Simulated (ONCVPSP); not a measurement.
# How hard is this americium ONCV potential?

| Item | Value |
| --- | --- |
| Element | Am (Z = 95) |
| Generator | ONCVPSP 4.0.1 |
| Type | optimised norm-conserving Vanderbilt (ONCV) |
| Functional | PBE |
| Relativity | scalar-relativistic |
| Frozen core | [Rn] 5f6 |
| Valence charge | 3 |
| Reference configuration | 6d1 7s1 (charge +1) |
| Partial waves | 7s: rc 3.05 bohr, ncon 5, nbas 9, qcut 1.9 1/bohr, 2 projectors, debl 2.5 Ha; p scattering state at 0.29 Ha: rc 3.20 bohr, ncon 5, nbas 8, qcut 2.5 1/bohr, 3 projectors, debl 2.5 Ha; 6d: rc 4.00 bohr, ncon 4, nbas 8, qcut 3.4 1/bohr, 3 projectors, debl 1.9 Ha |
| Local potential | polynomial inside 2.15 bohr (lpopt 3, dvloc0 3 Ha) |
| Core correction | Teter function, fcfact 5, rcfact 1 |

In the p channel the program set the typed energies aside and used 0.050, 2.550, 5.050 Ha.

Problem. For each optimised wave give the share of its norm inside rc, the residual kinetic energy above qcut (Ha) and the cutoffs (Ha) for errors of 10, 1, 0.1 and 0.01 mHa per electron.

Solution.

```csv
wave,norm inside rc,residual KE,10 mHa,1 mHa,0.1 mHa,0.01 mHa
7s,0.346,2.5e-03,1.3,2.8,9.8,22.6
s projector 2,0.131,3.3e-01,6.4,15.6,28.2,33.2
p projector 1,0.112,8.5e-03,2.4,15.4,18.8,21.0
p projector 2,0.143,3.5e-01,22.5,25.9,29.2,35.4
p projector 3,0.141,7.4e-01,27.7,33.0,37.0,46.4
6d,0.850,9.8e-06,3.3,4.3,5.1,6.0
d projector 2,0.168,7.2e-04,4.5,5.6,11.9,19.0
d projector 3,0.190,2.6e-02,6.0,8.6,20.8,23.7
```

The occupied waves need 4.3 Ha and 9.8 Ha for 1 and 0.1 mHa. The cutoffs count occupied waves only; projector 3 of the p channel, the hardest unoccupied one, needs 33 Ha at the loose tolerance. Note: ghosts flagged at negative energy: p at -30.4 eV (a further GHOST(-) flag falls on a real empty level of the atom); GHOST(+) flagged for s at 54.2 eV, p at 208.5 eV, p at 467.6 eV. A true bound ghost makes a file unfit for plane-wave use.

Run time: the ONCVPSP run behind this took 7.1 s (wall time) on one thread (processor not recorded).
